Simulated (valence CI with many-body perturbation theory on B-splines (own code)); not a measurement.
Missing levels of Ts XLV

Method: configuration interaction combined with many-body perturbation theory (CI+MBPT): five valence electrons over a frozen Dirac-Fock core [Xe] 4f14, radial functions for each j: 7 s, 7 p, 8 d, 6 f, 4 g, 1 h, with the one-electron correlation potential Σ1 (screened to all orders), the two-electron term Σ2, the three-electron term Σ3, Breit, model QED; selected single and double excitations, second order for the rest (own B-spline code, finite nucleus).

The last digits are not significant, and no measured levels were compared; by estimate large intervals hold to a few tenths of a per cent, small ones and those within an open d or f shell to about a per cent. The list stops below the first excitations out of the core. Only levels of the ground parity were solved; by the run's estimate the other parity begins above the list, which can be wrong where configurations are misplaced. The start configuration was taken from a lighter ion of the sequence.

| Level | E (cm⁻¹) |
| --- | --- |
| (5d3/2^4 5d5/2) J=5/2 | 0 |
| (5d3/2^3 5d5/2^2) J=5/2 [a] | 379110 |
| (5d3/2^3 5d5/2^2) J=7/2 [a] | ? |
| (5d3/2^3 5d5/2^2) J=3/2 [a] | ? |
| (5d3/2^3 5d5/2^2) J=11/2 | 419230 |
| (5d3/2^3 5d5/2^2) J=9/2 | 432190 |
| (5d3/2^3 5d5/2^2) J=5/2 [b] | ? |
| (5d3/2^3 5d5/2^2) J=7/2 [b] | 453470 |
| (5d3/2^3 5d5/2^2) J=1/2 | ? |
| (5d3/2^3 5d5/2^2) J=3/2 [b] | 505710 |
| (5d3/2^2 5d5/2^3) J=5/2 [a] | ? |
| (5d3/2^2 5d5/2^3) J=7/2 [a] | 812610 |
| (5d3/2^2 5d5/2^3) J=11/2 | 817900 |
| (5d3/2^2 5d5/2^3) J=9/2 [a] | 821310 |
| (5d3/2^2 5d5/2^3) J=1/2 [a] | 831150 |
| (5d3/2^2 5d5/2^3) J=13/2 | 835790 |
| (5d3/2^2 5d5/2^3) J=3/2 [a] | ? |
| (5d3/2^2 5d5/2^3) J=5/2 [b] | 839840 |
| (5d3/2^2 5d5/2^3) J=9/2 [b] | 858210 |
| (5d3/2^2 5d5/2^3) J=7/2 [b] | 863270 |

Levels are named by their leading jj configuration (3d3/2^4 stands for four electrons in 3d with j = 3/2), which in mixed levels can hold well under half, so a name can repeat and another be missing. Letters in brackets count levels of one name in rising energy.

Question: The levels stand in rising order. What does the calculation give for the missing energies?

Answer: (5d3/2^3 5d5/2^2) J=7/2 [a] 410950; (5d3/2^3 5d5/2^2) J=3/2 [a] 415700; (5d3/2^3 5d5/2^2) J=5/2 [b] 442350; (5d3/2^3 5d5/2^2) J=1/2 455050; (5d3/2^2 5d5/2^3) J=5/2 [a] 786150; (5d3/2^2 5d5/2^3) J=3/2 [a] 838000.

The calculation behind this took 4.5 min (wall time) on one thread of Arm Neoverse V2. The host was shared with other jobs.
